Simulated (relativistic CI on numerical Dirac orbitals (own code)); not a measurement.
# One change at a time: Lv⁷⁴⁺

Base calculation: Dirac-Coulomb-Breit CI, separate exchange-only KLI orbitals for each configuration, a model potential for QED, unscaled Slater integrals.

Configurations in the expansion (outside the closed core [Ar] 3d10): 4s²4p⁶4d⁶, 4s²4p⁶4d⁵4f, 4s²4p⁵4d⁷, 4s²4p⁴4d⁸, 4s4p⁶4d⁷, 4s4p⁶4d⁶4f, 4s²4p⁶4d⁵5s, 4p⁶4d⁸, 4s²4p⁶4d⁵5p, 4s²4p⁶4d⁴5s², 4s²4p⁶4d⁵5d, 4s²4p⁴4d⁷5s, 4s²4p⁶4d⁵6s, 4s4p⁶4d⁶5s, 4s4p⁶4d⁵5s², 4p⁶4d⁷5s. Levels of other configurations are missing.

Variants: (1) valence Slater integrals scaled by 0.9; (2) only the first configuration. Shifts of the energy above 4s²4p⁶4d⁶ ³F4, in eV, for the lowest level and the first level of each name with at least 55 % of one term (blank where a level changes its place among those of its configuration and J or its character, or is not in the variant):

```tsv
Level	Base	Δ(1)	Δ(2)
4s²4p⁶4d⁶ ³F4	0.000	0.000	0.000
4s²4p⁶4d⁶ ³P0	21.094	-1.830	+1.364
4s²4p⁶4d⁶ ³G5	186.361	-0.251	-0.692
4s²4p⁶4d⁶ ³H6	186.761	-0.348	-0.899
4s²4p⁶4d⁶ ³P1	203.511	-1.723	+0.425
4s²4p⁶4d⁶ ³F3	204.426	-1.896	+0.297
4s²4p⁶4d⁶ ⁵D2	362.985	+0.779	-0.472
4s²4p⁶4d⁶ ⁵D0	364.459	+0.638	-0.301
4s²4p⁶4d⁶ ³H5	371.198	-0.200	-0.878
4s²4p⁶4d⁶ ¹I6	373.952	-0.550	-1.051
4s²4p⁶4d⁶ ¹S0	417.899	-4.592	+1.298
4s²4p⁵4d⁷ ³P°0	527.167	+2.673
```

At this charge energies of transitions that change n are usually good to better than 1 %, and those within a shell (Δn = 0) to a few per cent.

Ionisation energy from the two ground configurations alone: base 5790.13 eV.

LS names give the leading component of a level, which can be under half, so a name can repeat, a term be missing and a line seem to break the LS rules.

Cost: 3 timed runs behind this took 0.05 to 2.3 s of wall time each, on one thread (processor not recorded).
